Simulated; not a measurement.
ClH₄NSi₂ (`Cl[SiH]1N[SiH2]1`). The species carries charge 0 and has multiplicity 1.

```xyz
8

Cl    0.8317   -0.0290    2.6765
Si    0.8717   -0.2953    0.6371
N    -0.5898   -0.7475   -0.1264
Si   -0.3912    0.8519   -0.7884
H     2.0772   -1.1114    0.3726
H    -1.2517   -1.5051   -0.1564
H    -0.1820    0.9492   -2.2572
H    -1.3660    1.8873   -0.3578
```

Question: List the harmonic frequencies (cm⁻¹, unscaled) at PBE0-D4/def2-TZVP. (Estimate.)

Answer: Computed: 137, 217, 379, 461, 532, 552, 584, 648, 740, 763, 819, 937, 971, 1015, 2210, 2221, 2241, 3635.

Question: Is this a minimum?

Answer: Yes, all 18 modes are real.

Question: Give the ideal-gas thermochemistry at 298.15 K and 1 bar (rigid rotor, harmonic oscillator; point group C1, symmetry number 1).

Answer: Zero-point energy 114.0 kJ/mol; H(298) − E = 131.5 kJ/mol; entropy 319.8 J/(mol·K), of which translation 167.4, rotation 112.1, vibration 40.3; G(298) − E = 36.1 kJ/mol.

Question: And at 400, 500, 600, 800 and 1000 K?

Answer: 
```json
{"T (K)": "400", "H − E (kJ/mol)": "141.9", "S (J/mol/K)": "349.6", "G − E (kJ/mol)": "2.0"}
{"T (K)": "500", "H − E (kJ/mol)": "153.6", "S (J/mol/K)": "375.7", "G − E (kJ/mol)": "-34.3"}
{"T (K)": "600", "H − E (kJ/mol)": "166.3", "S (J/mol/K)": "398.9", "G − E (kJ/mol)": "-73.0"}
{"T (K)": "800", "H − E (kJ/mol)": "194.1", "S (J/mol/K)": "438.7", "G − E (kJ/mol)": "-156.9"}
{"T (K)": "1000", "H − E (kJ/mol)": "223.9", "S (J/mol/K)": "472.0", "G − E (kJ/mol)": "-248.1"}
```

Question: Rotational constants (cm⁻¹)?

Answer: 0.3147, 0.06068, 0.05792.

Wall-clock times of runs on this molecule (8 atoms): PBE0-D4/def2-TZVP relaxation, 24 s; PBE0-D4/def2-TZVP vibrational analysis, 1.8 min. They ran on 2 threads of Arm Neoverse V2. The hosts were shared, and the program was a development build.
